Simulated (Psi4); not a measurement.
C7H11Pt (SMILES [CH3][Pt+][CH3].c1cc[cH-]c1), doublet, at a GFN2-xTB geometry (such geometries of metal compounds can be far from the true shape) (the multiplicity is a formal guess) (core potentials on Pt); Psi4 with CAM-B3LYP/def2-SVP.

Psi4 was given this input:
```
memory 2 GB

molecule {
0 2
Pt    0.20309142    0.25703148    0.01107343
C    -0.11108520   -2.05712771    0.16480174
C    -0.57653382   -1.64765407   -1.11450172
C    -1.68116944   -0.77821463   -0.92151692
C    -1.90488482   -0.65968000    0.46143828
C    -0.92700443   -1.45500662    1.13684813
H     0.64067802   -2.80839181    0.34652816
H    -0.22510024   -2.02257522   -2.06370744
H    -2.32308528   -0.39793294   -1.69981906
H    -2.73948815   -0.16097385    0.92923378
H    -0.90706551   -1.65628068    2.19660729
C     2.05219959    0.63993356    0.76777193
H     2.25671898   -0.14538813    1.50368604
H     2.17101899    1.60943902    1.25547314
H     2.80832471    0.57244803   -0.02238250
C     0.16937859    2.17911491   -0.65510413
H    -0.33491757    2.79805450    0.09733155
H    -0.44165060    2.18752404   -1.56458911
H     1.12803306    2.64742867   -0.88051374
}

set {
  basis def2-svp
  reference uks
  level_shift 1.0
}

energy('cam-b3lyp')
print_variables()
```

Output, abridged:

```
   => Loading Basis Set <=

    Name: DEF2-SVP
    Role: ORBITAL
    Keyword: BASIS

    !!!  WARNING: ECP capability is in beta. Please check occupations closely.  !!!

         ---------------------------------------------------------
                                   SCF
               by Justin Turney, Rob Parrish, Andy Simmonett
                          and Daniel G. A. Smith
                              UKS Reference
         ---------------------------------------------------------

  ==> Geometry <==

    Molecular point group: c1
    Full point group: C1

    Geometry (in Angstrom), charge = 0, multiplicity = 2:

       Center              X                  Y                   Z               Mass
    ------------   -----------------  -----------------  -----------------  -----------------
         PT           0.182764432370     0.231476122228     0.009920561638   194.964791700000
         C           -0.131412187630    -2.082683067772     0.163648871638    12.000000000000
         C           -0.596860807630    -1.673209427772    -1.115654588362    12.000000000000
         C           -1.701496427630    -0.803769987772    -0.922669788362    12.000000000000
         C           -1.925211807630    -0.685235357772     0.460285411638    12.000000000000
         C           -0.947331417630    -1.480561977772     1.135695261638    12.000000000000
         H            0.620351032370    -2.833947167772     0.345375291638     1.007825032230
         H           -0.245427227630    -2.048130577772    -2.064860308362     1.007825032230
         H           -2.343412267630    -0.423488297772    -1.700971928362     1.007825032230
         H           -2.759815137630    -0.186529207772     0.928080911638     1.007825032230
         H           -0.927392497630    -1.681836037772     2.195454421638     1.007825032230
         C            2.031872602370     0.614378202228     0.766619061638    12.000000000000
         H            2.236391992370    -0.170943487772     1.502533171638     1.007825032230
         H            2.150692002370     1.583883662228     1.254320271638     1.007825032230
         H            2.787997722370     0.546892672228    -0.023535368362     1.007825032230
         C            0.149051602370     2.153559552228    -0.656256998362    12.000000000000
         H           -0.355244557630     2.772499142228     0.096178681638     1.007825032230
         H           -0.461977587630     2.161968682228    -1.565741978362     1.007825032230
         H            1.107706072370     2.621873312228    -0.881666608362     1.007825032230

  Running in c1 symmetry.

  Rotational constants: A =      0.09216  B =      0.04552  C =      0.03879 [cm^-1]
  Rotational constants: A =   2763.00291  B =   1364.57314  C =   1162.76967 [MHz]
  Nuclear repulsion =  478.923391514268815

  Charge       = 0
  Multiplicity = 2
  Electrons    = 71
  Nalpha       = 36
  Nbeta        = 35

  ==> Algorithm <==

  SCF Algorithm Type is DF.
  DIIS enabled.
  MOM disabled.
  Fractional occupation disabled.
  Guess Type is SAD.
  Energy threshold   = 1.00e-06
  Density threshold  = 1.00e-06
  Integral threshold = 1.00e-12

  ==> Primary Basis <==

  Basis Set: DEF2-SVP
    Blend: DEF2-SVP
    Number of shells: 87
    Number of basis functions: 185
    Number of Cartesian functions: 197
    Spherical Harmonics?: true
    Max angular momentum: 3

  Core potential: DEF2-SVP
    Number of shells: 4
    Number of ECP primitives: 10
    Number of ECP core electrons: 60
    Max angular momentum: 3

  ==> DFT Potential <==

   => LibXC <=

    Version 7.1.2
    S. Lehtola, C. Steigemann, M. J. T. Oliveira, and M. A. L. Marques,  SoftwareX 7, 1–5 (2018) (10.1016/j.softx.2017.11.002)

   => Composite Functional: CAM-B3LYP <=

    CAM-B3LYP Hyb-GGA Exchange-Correlation Functional

    T. Yanai, D. P. Tew, and N. C. Handy,  Chem. Phys. Lett. 393, 51 (2004) (10.1016/j.cplett.2004.06.011)

    Deriv               =              1
    GGA                 =           TRUE
    Meta                =          FALSE

    Exchange Hybrid     =           TRUE
    MP2 Hybrid          =          FALSE

   => Exchange Functionals <=

    0.3500         Becke 88 [omega = 0.3300]
    0.4600   Short-range recipe for B88 functional - erf [omega = 0.3300]

   => Exact (HF) Exchange <=

    0.4600            HF,LR [omega = 0.3300]
    0.1900               HF

   => Correlation Functionals <=

    0.1900   Vosko, Wilk & Nusair (VWN5)
    0.8100   Lee, Yang & Parr

   => LibXC Density Thresholds  <==

    XC_HYB_GGA_XC_CAM_B3LYP:  1.00E-14

   => Molecular Quadrature <=

    Radial Scheme          =       TREUTLER
    Pruning Scheme         =           NONE
    Nuclear Scheme         =       TREUTLER

    Blocking Scheme        =         OCTREE
    BS radius alpha        =              1
    Pruning alpha          =              1
    Radial Points          =             75
    Spherical Points       =            302
    Total Points           =         400970
    Total Blocks           =           2919
    Max Points             =            256
    Max Functions          =            181
    Weights Tolerance      =       1.00E-15

   => Loading Basis Set <=

    Name: (DEF2-SVP AUX)
    Role: JKFIT
    Keyword: DF_BASIS_SCF

  ==> Integral Setup <==

  SCF_SUBTYPE=INCORE selected. In-core MEM_DF algorithm will be used.
  Using in-core AOs.

  ==> MemDFJK: Density-Fitted J/K Matrices <==

    J tasked:                   Yes
    K tasked:                   Yes
    wK tasked:                  Yes
    Omega:                3.300E-01
    Algorithm:                 Core
    Schwarz Cutoff:           1E-12
    Mask sparsity (%):       4.2542
    Fitting Condition:        1E-10

   => Auxiliary Basis Set <=

  Basis Set: (DEF2-SVP AUX)
    Blend: DEF2-UNIVERSAL-JKFIT
    Number of shells: 286
    Number of basis functions: 950
    Number of Cartesian functions: 1184
    Spherical Harmonics?: true
    Max angular momentum: 6

  Minimum eigenvalue in the overlap matrix is 6.0182039227E-04.
  Reciprocal condition number of the overlap matrix is 7.9964542592E-05.
    Using symmetric orthogonalization.

  ==> Pre-Iterations <==

  SCF Guess: Superposition of Atomic Densities via on-the-fly atomic UHF (no occupation information).

   -------------------------
    Irrep   Nso     Nmo
   -------------------------
     A        185     185
   -------------------------
    Total     185     185
   -------------------------

  ==> Iterations <==

                           Total Energy        Delta E     RMS |[F,P]|

   @DF-UKS iter SAD:  -391.80045777938403   -3.91800e+02   0.00000e+00
   @DF-UKS iter   1:  -391.29095086196651    5.09507e-01   7.46828e-03 DIIS/ADIIS
   @DF-UKS iter   2:  -390.60259674810521    6.88354e-01   9.50824e-03 DIIS/ADIIS
   @DF-UKS iter   3:  -392.19555305030673   -1.59296e+00   1.49964e-03 DIIS/ADIIS
   @DF-UKS iter   4:  -392.22591717596225   -3.03641e-02   6.77476e-04 DIIS/ADIIS
   @DF-UKS iter   5:  -392.23408127203174   -8.16410e-03   1.21911e-04 DIIS/ADIIS
   @DF-UKS iter   6:  -392.23431617268420   -2.34901e-04   4.61252e-05 DIIS
   @DF-UKS iter   7:  -392.23437275263746   -5.65800e-05   1.33491e-05 DIIS
   @DF-UKS iter   8:  -392.23438373311279   -1.09805e-05   5.31233e-06 DIIS
   @DF-UKS iter   9:  -392.23438570016094   -1.96705e-06   2.69877e-06 DIIS
   @DF-UKS iter  10:  -392.23438653832619   -8.38165e-07   1.04345e-06 DIIS
   @DF-UKS iter  11:  -392.23438668106633   -1.42740e-07   6.68044e-07 DIIS
  Energy and wave function converged.

  ==> Post-Iterations <==

   Electrons on quadrature grid:
      Nalpha   =   35.9999721117 ; deviation = -2.789e-05
      Nbeta    =   34.9999745705 ; deviation = -2.543e-05
      Ntotal   =   70.9999466822 ; deviation = -5.332e-05

   @Spin Contamination Metric:   6.085468891E-03
   @S^2 Expected:                7.500000000E-01
   @S^2 Observed:                7.560854689E-01
   @S   Expected:                5.000000000E-01
   @S   Observed:                5.000000000E-01

    Orbital Energies [Eh]
    ---------------------

    Alpha Occupied:

[...]
    Alpha Virtual:

[...]
    Beta Occupied:

[...]
    Beta Virtual:

[...]
    Final Occupation by Irrep:
              A
    DOCC [    35 ]
    SOCC [     1 ]
    NA   [    36 ]
    NB   [    35 ]

  @DF-UKS Final Energy:  -392.23438668106633

   => Energetics <=

    Nuclear Repulsion Energy =            478.9233915142688147
    One-Electron Energy =               -1525.5737647679511610
    Two-Electron Energy =                 692.7466125743891325
    DFT Exchange-Correlation Energy =     -38.3306260017730835
    Empirical Dispersion Energy =           0.0000000000000000
    VV10 Nonlocal Energy =                  0.0000000000000000
    Total Energy =                       -392.2343866810663258

  UHF NO Occupations:
  HONO-2 :   34  A 1.9994038
  HONO-1 :   35  A 1.9985923
  HONO-0 :   36  A 1.0000000
  LUNO+0 :   37  A 0.0014077
  LUNO+1 :   38  A 0.0005962
  LUNO+2 :   39  A 0.0004281
  LUNO+3 :   40  A 0.0002427

Computation Completed

Properties will be evaluated at   0.000000,   0.000000,   0.000000 [a0]

Properties computed using the SCF density matrix

 Multipole Moments:

 ------------------------------------------------------------------------------------
     Multipole            Electronic (a.u.)      Nuclear  (a.u.)        Total (a.u.)
 ------------------------------------------------------------------------------------

 L = 1.  Multiply by 2.5417464519 to convert [e a0] to [Debye]
 Dipole X            :         25.1786592          -25.7545130           -0.5758538
 Dipole Y            :         31.8596144          -32.5719233           -0.7123088
 Dipole Z            :          1.3891231           -1.4102269           -0.0211038
 Magnitude           :                                                    0.9162078

 ------------------------------------------------------------------------------------

  Variable Map:
  ----------------------------------------------------------------------------
[...]
  Array Variable Map:
  ----------------------------------------------------------------------------
[...]
[...]
```
